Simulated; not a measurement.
Species: Cm86+. Configuration: [Ne].

Method: Dirac Kohn-Sham, PBE, spin-unpolarised, spherical densities, finite nucleus; Fermi nuclear charge, rms radius 5.8153 fm; computed with a radial shooting solver on a logarithmic mesh with Libxc functionals.

Energy parts (eV):
part                       energy
total                  -546833.02
kinetic                 731598.25
electron-nucleus      -1304445.27
Hartree                  31443.24
exchange-correlation     -5429.25

Orbitals (lengths in bohr, moments of r in powers of bohr; r(max) is where P^2 peaks):
| orbital | occ. | eigenvalue (eV) | r(max) |
|---|---|---|---|
| 1s1/2 | 2 | -137699.3 | 0.007507 |
| 2s1/2 | 2 | -33135.02 | 0.04513 |
| 2p1/2 | 2 | -32479.60 | 0.03171 |
| 2p3/2 | 4 | -27582.97 | 0.04098 |
| 3s1/2 | 0 | -13670.30 | 0.1221 |
| 3p1/2 | 0 | -13447.90 | 0.1118 |
| 3p3/2 | 0 | -12068.23 | 0.1277 |

The highest occupied level is 2p3/2 at -27583 eV. Summed over all electrons, <r^2> = 0.02479 bohr^2, which gives a Langevin (diamagnetic) susceptibility term of -0.0196 x 10^-6 cm^3/mol. The density falls to 0.001 e/bohr^3 at r = 0.25 bohr.

Run time: the run behind this took 0.05 s on one thread (processor not recorded).
